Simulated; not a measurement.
Program: an electronic-structure code. Geometries: PBE0-D4/def2-TZVP. ΔE: electronic, gas phase. CCSD(T)/CBS adds triple-zeta CCSD(T) − MP2 to the extrapolated MP2 energy (def2 sets, frozen cores). This one scheme is used for every species. DFT in def2-TZVPP. B3LYP here is the variant with VWN-RPA as its local correlation; programs differ in this. One conformer a species, not always the lowest.

Consider the ligand exchange at a B–C bond: `CB(N)N` + NH₃ → `NB(N)N` + CH₄.

```
             level  ΔE (kJ/mol)  difference from CCSD(T)/CBS
       LDA (SPW92)        -70.9                         -1.3
            PBE-D4        -65.9                          3.7
         revPBE-D4        -65.4                          4.2
           BLYP-D4        -70.5                         -0.9
         r2SCAN-D4        -72.0                         -2.4
            B97M-V        -69.7                         -0.1
          B3LYP-D4        -73.3                         -3.7
        r2SCANh-D4        -72.7                         -3.1
        r2SCAN0-D4        -73.7                         -4.1
          BHLYP-D4        -77.3                         -7.7
      CAM-B3LYP-D4        -75.8                         -6.2
           ωB97X-V        -71.1                         -1.5
           ωB97M-V        -71.0                         -1.4
            B2PLYP        -73.3                         -3.7
          PBE-QIDH        -71.7                         -2.1
               PBE        -66.4                          3.2
            revPBE        -65.1                          4.5
              BLYP        -71.4                         -1.8
              PBE0        -69.8                         -0.2
             B3LYP        -74.1                         -4.5
           r2SCANh        -72.9                         -3.3
           r2SCAN0        -74.0                         -4.4
             BHLYP        -78.2                         -8.6
           LC-ωPBE        -72.9                         -3.3
RPA@PBE/def2-TZVPP        -66.0                          3.6
       HF/def2-SVP        -86.7                        -17.1
      MP2/def2-SVP        -77.3                         -7.7
     CCSD/def2-SVP        -76.3                         -6.7
  CCSD(T)/def2-SVP        -74.8                         -5.2
     HF/def2-TZVPP        -82.3                        -12.7
    MP2/def2-TZVPP        -70.7                         -1.1
SCS-MP2/def2-TZVPP        -71.6                         -2.0
   CCSD/def2-TZVPP        -70.5                         -0.9
CCSD(T)/def2-TZVPP        -68.9                          0.7
     HF/def2-QZVPP        -82.8                        -13.2
    MP2/def2-QZVPP        -71.3                         -1.7
SCS-MP2/def2-QZVPP        -72.3                         -2.7
      HF/CBS(def2)        -82.8                        -13.2
     MP2/CBS(def2)        -71.5                         -1.9
    CCSD/CBS(def2)        -71.3                         -1.7
       CCSD(T)/CBS        -69.6                            0
```

Largest T1 diagnostic among the species: 0.010.

At CCSD(T), def2-SVP lies −5.2 kJ/mol from the extrapolated value and def2-TZVPP +0.8 kJ/mol. In def2-TZVPP, CCSD(T) changes the Hartree–Fock value by +13.5 kJ/mol (the triples alone add +1.6 kJ/mol) and MP2 changes it by +11.6 kJ/mol.

CCSD(T)/CBS has its own doubt, a few kJ/mol and more with outer-core shells, so smaller differences from it don't rank the levels.

Wall times of runs on species here (4 to 11 atoms): revPBE-D4/def2-TZVPP single point (4 runs), 0.25 to 3.9 s each on 2 threads; BHLYP-D4/def2-TZVPP single point (4 runs), 0.25 to 4.5 s each on 2 threads; r2SCANh-D4/def2-TZVPP single point (4 runs), 0.7 to 8 s each on 2 threads; CCSD(T)/def2-TZVPP single point (4 runs), 0.55 to 6 s each on 2 threads, plus one NVIDIA H100 GPU for 2 of the runs; wB97M-V/def2-TZVPP single point (4 runs), 0.9 to 14 s each on 2 threads; PBE0-D4/def2-TZVP relaxation (4 runs), 0.85 to 66 s each on 2 threads. The processor was AMD EPYC 7R13 (where recorded). Some hosts and some GPUs were shared, so the times are rough. The program was a development build.
